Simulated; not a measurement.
Reactions of AlBH$_{4}$S$_{2}$ (`[AlH2][S]BS`).

Isolated molecules relaxed with PBE0-D4/def2-TZVP; ΔE leaves out vibrations. CCSD(T)/CBS adds triple-zeta CCSD(T) − MP2 to the extrapolated MP2 energy (def2 sets, frozen cores). This one scheme is used for every species. Double bonds are as drawn, so ΔE can hold a change between cis and trans. DFT in def2-TZVPP. Each species was taken in one conformer, which may not be the lowest. Close contacts that the SMILES don't draw, and that count in the energies: Cl···Al 2.53 Å in `[AlH2][CH2]C(Cl)Cl`; H···Al 2.01 Å in `[AlH2][S][AlH][SiH3]`.

```csv
reaction,HF/CBS(def2) (eV),PBE0-D4 (eV)
`[AlH2][S]BS` + `C=CF` → `C=C(F)BS` + `[AlH2][SH]`,0.25,0.37
`[AlH2][S]BS` + `CCC(Cl)Cl` → `[AlH2][CH2]C(Cl)Cl` + `CSBS`,1.19,0.99
`[AlH2][S]BS` + `CCNC` → `CC[N](C)[AlH2]` + `SBS`,0.21,0.17
`[AlH2][S]BS` + `CC(=N)O` → `C/C(O)=[N]\[AlH2]` + `SBS`,0.06,0.17
`[AlH2][S]BS` + `C/C=C/S` → `C/C=C\[S][AlH2]` + `SBS`,0.06,-0.16
`[AlH2][S]BS` + `BC` → `BCBS` + `[AlH2][SH]`,0.36,0.44
`[AlH2][S]BS` + `[SiH3][AlH][SH]` → `[AlH2][S][AlH][SiH3]` + `SBS`,-0.06,-0.32
`[AlH2][S]BS` + CH₃NH₂ → `CNBS` + `[AlH2][SH]`,-0.81,-0.64
`[AlH2][S]BS` + H₂S → `SBS` + `[AlH2][SH]`,-0.25,-0.18
`[AlH2][S]BS` + `BC[SiH2]O` → `O[SiH2]CBS` + `B[S][AlH2]`,-0.25,-0.22
```

Problem. Give the CCSD(T)/CBS values in the same order. (An estimate is asked.)

Solution. The program gave: 0.35, 1.07, 0.13, 0.16, -0.12, 0.42, -0.26, -0.66, -0.16, -0.23 eV.

Largest T1 diagnostic: 0.014, for `SBS`.

Wall times of runs on species here (3 to 15 atoms): PBE0-D4/def2-TZVPP single point (24 runs), 0.25 to 9.6 s each; PBE0-D4/def2-TZVP relaxation (24 runs), 0.6 s to 5.3 min each; CCSD(T)/def2-TZVPP single point (24 runs), 0.3 s to 10 min each; PBE0-D4/def2-TZVP vibrational analysis (20 runs), 2.9 s to 5.5 min each. They ran on 2 to 4 threads of various AMD EPYC, Arm Neoverse and Intel Xeon processors (where recorded). Some hosts were shared, so the times are rough. The program was a development build.
